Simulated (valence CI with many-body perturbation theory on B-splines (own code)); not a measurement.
**Valence orbitals of Bh24+**

Level of theory: relativistic CI+MBPT: five valence electrons over a frozen Dirac-Fock core [Xe] 4f14 5d10, radial functions for each j: 7 s, 7 p, 7 d, 7 f, 4 g, 2 h, with the one-electron correlation potential Σ1, the two-electron term Σ2, the three-electron term Σ3, Breit, model QED; selected CI, second order for the rest, scaled by the run's own slope (own B-spline code, finite nucleus).

No measured spectrum was set against this ion. As an estimate, terms of the open shell hold to a few per cent of their energy, and close levels can change places; configurations with another count of f electrons can be misplaced by thousands of cm⁻¹. Among the levels kept, up to 1000 cm⁻¹ of a level comes from second order outside the variational space, and about a tenth of that is noise between levels of different J, which matters for small intervals. The start configuration was taken from a lighter ion of the sequence.

These are the spectroscopic orbitals of the CI (the correlating ones are not listed), shaped by the core and the other valence electrons. h is the expectation value of the core's Dirac-Fock operator, without the valence repulsion; Σ1 is computed up to l = 3 at one energy for each symmetry, that of its lowest orbital but kept below the first core excitation, so for empty shells it is not the orbital's own correlation shift; Breit and QED include the response of the core.

| Orbital | h (hartree) | Σ1 (cm⁻¹) | Breit (cm⁻¹) | QED (cm⁻¹) | ⟨r⟩ (bohr) |
| --- | --- | --- | --- | --- | --- |
| 6s1/2 | -25.963 | -25885 | 4901 | 4129 | 0.8943 |
| 7s1/2 | -16.389 | -8405 | 2438 | 2018 | 1.419 |
| 8s1/2 | -11.337 | -3968 | 1317 | 1106 | 2.071 |
| 6p1/2 | -24.316 | -26464 | 7527 | 688 | 0.9255 |
| 7p1/2 | -15.523 | -8515 | 3685 | 335 | 1.475 |
| 8p1/2 | -10.833 | -4120 | 2025 | 190 | 2.143 |
| 6p3/2 | -21.977 | -22268 | 2860 | 718 | 1.033 |
| 7p3/2 | -14.346 | -7825 | 1498 | 375 | 1.602 |
| 8p3/2 | -10.145 | -3894 | 1050 | 219 | 2.293 |
| 6d3/2 | -19.498 | -16413 | 2099 | -190 | 1.110 |
| 7d3/2 | -12.996 | -6635 | 1145 | -99 | 1.717 |
| 8d3/2 | -9.3295 | -3539 | 695 | -59.3 | 2.442 |
| 6d5/2 | -19.097 | -14882 | 1242 | -50.8 | 1.137 |
| 7d5/2 | -12.783 | -6188 | 690 | -25.3 | 1.748 |
| 8d5/2 | -9.2005 | -3339 | 438 | -14.7 | 2.478 |
| 5f5/2 | -26.254 | -23811 | 592 | -662 | 0.6748 |
| 6f5/2 | -16.094 | -10462 | 409 | -230 | 1.254 |
| 5f7/2 | -26.019 | -22571 | -582 | -485 | 0.6841 |
| 6f7/2 | -15.985 | -10324 | -41.1 | -162 | 1.264 |
| 5g7/2 | -19.192 |  | -1014 | -252 | 0.7901 |
| 5g9/2 | -19.17 |  | -1372 | -218 | 0.7930 |

Among the shells of the start configuration 5f3 6s2, Σ1 is largest in size for 6s1/2, where it is 0.45 % of h.

Lowest root of each symmetry, sizes in configuration state functions:

```tsv
J	Parity	Roots	Reference	Variational	Second order	Change by selected CI (cm⁻¹)	Change by second order (cm⁻¹)
1/2	even	9	44	31995	1131016	-11384	-70
3/2	even	18	82	30903	2082211	-13081	-287
5/2	even	23	106	30110	2840832	-13165	-518
7/2	even	24	113	29096	3207644	-10466	-515
9/2	even	25	107	29334	3401511	-11369	-595
11/2	even	20	87	29120	3229248	-10151	-440
13/2	even	17	64	29682	2550839	-10372	-419
15/2	even	12	43	30559	2210391	-10959	-298
17/2	even	8	25	31160	1720593	-11652	-184
19/2	even	4	10	30668	1197651	-11645	-62
21/2	even	2	3	24703	824914	-12101	-34
1/2	odd	4	56	31984	1119076	-20410	-83
3/2	odd	10	105	31999	2576128	-19297	-237
5/2	odd	12	133	31978	3258673	-19974	-368
7/2	odd	10	144	31990	3731397	-18411	-429
9/2	odd	11	139	31978	3651418	-17425	-385
11/2	odd	9	120	31999	3885834	-17089	-437
13/2	odd	5	89	31960	2867617	-17624	-320
15/2	odd	6	64	31976	2655849	-18033	-281
17/2	odd	2	37	30930	1722237	-18800	-97
```

The run behind this took 31 min of wall time on one thread of Intel Xeon at 2.3 GHz. The host was shared, so the time is rough.
